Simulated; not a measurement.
Task: These are the eigenvalues of the occupied orbitals of an atom or ion with whole-number occupations (eV). Calculated with a radial shooting solver on a logarithmic mesh with Libxc functionals: scalar-relativistic Kohn-Sham, BLYP, spin-polarised, spherical densities, finite nucleus; Fermi nuclear charge, rms radius of each element as measured or else 0.836 A^(1/3) + 0.57 fm.

| orbital | eigenvalue |
|---|---|
| 1s up | -95874.57 |
| 1s down | -95874.53 |
| 2s up | -17390.26 |
| 2s down | -17390.24 |
| 2p up | -14798.81 |
| 2p down | -14798.78 |
| 3s up | -4249.588 |
| 3s down | -4249.564 |
| 3p up | -3514.002 |
| 3p down | -3513.975 |
| 3d up | -2796.186 |
| 3d down | -2796.161 |
| 4s up | -1007.247 |
| 4s down | -1007.205 |
| 4p up | -766.2376 |
| 4p down | -766.1939 |
| 4d up | -497.3799 |
| 4d down | -497.3312 |
| 4f up | -203.2279 |
| 4f down | -203.1738 |
| 5s up | -195.1381 |
| 5s down | -195.0223 |
| 5p up | -125.5601 |
| 5p down | -125.4464 |
| 5d up | -48.3777 |
| 5d down | -48.1427 |
| 6s up | -28.1325 |
| 6s down | -27.1091 |
| 6p up | -14.7946 |
| 6p down | -13.6824 |

Which element is it, and in what charge state? The configuration may be excited. Open shells, if any, are filled with parallel spins first.

Result: Z = 85, astatine, charge +1: At+ in [Hg] 6p4. The list shows which subshells hold electrons but not how many an open one holds; the 1s level, -3523.3 hartree, gives Z - s = 83.9 by -(Z - s)^2/2, which with screening and relativity narrows Z to a few neighbours, and the depths of the outer levels then fix element, charge and occupations together.

Time and hardware: the calculation behind this took 0.42 s on one thread (processor not recorded).
